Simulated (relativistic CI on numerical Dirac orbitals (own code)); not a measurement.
Electric-dipole transitions in Fr LIV

Computed by Dirac-Coulomb-Breit CI, KLI orbitals optimised for each configuration, QED by a radiative potential, unscaled Slater integrals (own radial code, finite nucleus).

Configurations in the expansion (outside the closed core [Ar] 3d10): 4s²4p⁴, 4s4p⁵, 4s²4p³4d, 4p⁶, 4s²4p³4f, 4s4p⁴4d, 4s4p⁴4f, 4s²4p²4d4f, 4p⁵4d, 4s4p³4d², 4p⁵4f, 4p⁴4d², 4p³4d³, 4p³4d²4f. Double excitations out of closed p, d and f shells are left out; levels of such configurations are missing from the list, as are those of other unlisted configurations, and high levels can miss mixing partners.

```tsv
λ vac (nm)	Lower	Upper	A (s⁻¹)	E lower (10³ cm⁻¹)	E upper (10³ cm⁻¹)
2.7101	4s4p⁵ ³P°2 [13]	4s4p⁴4d ³D3 [150]	3.21e+12	2904.4	6594.3
2.7606	4s²4p⁴ ³P2 [1]	4s²4p³4d ³S°1 [23]	6.63e+12	0.0	3622.5
2.7730	4s²4p⁴ ³P2 [1]	4s²4p³4d ³P°2 [22]	5.76e+12	0.0	3606.2
2.7768	4s²4p⁴ ¹S0 [2]	4s²4p³4d ³D°1 [25]	5.64e+12	103.3	3704.6
2.7850	4s²4p⁴ ³P2 [1]	4s²4p³4d ³D°3 [21]	4.91e+12	0.0	3590.7
2.8170	4s²4p⁴ ¹D2 [8]	4s²4p³4d ¹F°3 [72]	3.85e+12	1846.9	5396.7
3.1810	4s²4p³4d ³D°2 [3]	4s4p⁴4d ³D2 [55]	1.65e+12	1604.3	4748.0
3.1827	4s²4p³4d ³D°2 [3]	4s4p⁴4d ³G3 [54]	1.09e+12	1604.3	4746.3
3.2050	4s²4p³4d ³G°4 [19]	4s4p⁴4d ³G3 [148]	2.59e+12	3436.3	6556.4
3.2073	4s²4p³4d ³F°4 [9]	4s4p⁴4d ³F4 [65]	2.46e+12	2001.5	5119.5
3.2268	4s²4p³4d ³F°3 [6]	4s4p⁴4d ³G3 [54]	3.06e+12	1647.2	4746.3
3.2394	4s²4p³4d ³F°4 [9]	4s4p⁴4d ³D3 [63]	2.21e+12	2001.5	5088.6
3.2689	4s²4p³4d ³D°2 [3]	4s4p⁴4d ³D1 [50]	2.29e+12	1604.3	4663.5
3.3009	4s²4p³4d ³D°3 [11]	4s4p⁴4d ³D3 [67]	1.78e+12	2155.6	5185.0
3.4430	4s²4p⁴ ³P2 [1]	4s4p⁵ ³P°2 [13]	1.09e+12	0.0	2904.4
4.3849	4s4p⁵ ³P°2 [13]	4s4p⁴4d ³D3 [67]	1.17e+12	2904.4	5185.0
4.4452	4s²4p⁴ ³P1 [7]	4s²4p³4d ³P°2 [41]	1.12e+12	1801.1	4050.7
4.5756	4s²4p⁴ ¹D2 [8]	4s²4p³4d ¹F°3 [40]	1.40e+12	1846.9	4032.4
4.6391	4s²4p⁴ ³P2 [1]	4s²4p³4d ³D°3 [11]	1.07e+12	0.0	2155.6
4.8601	4s²4p³4d ³F°4 [9]	4s²4p³4f ³G5 [43]	4.53e+11	2001.5	4059.1
```

Terms are leading LS components. Brackets give the number of a level in order of energy, since labels repeat. The list gives strong lines, with weight on those to low levels, without lines whose two gauges differ by over a factor of 2.5, among the lowest 200 of 2773 levels, so that lines to higher ones, which can be the strongest, are missing. Levels whose partners in the same complex of configurations lie outside the list can be far off, and so can their lines. Rates are taken at the computed energies, electric ones in the length gauge.

At this charge energies of transitions that change n are usually good to better than 1 %, and those within a shell (Δn = 0) to a few per cent.

LS names give the leading component of a level, which can be under half, so a name can repeat, a term be missing and a line seem to break the LS rules.

Time and hardware: the run behind this needed 4.3 s (wall time) on one thread of Arm Neoverse N1. The host was shared with other jobs.
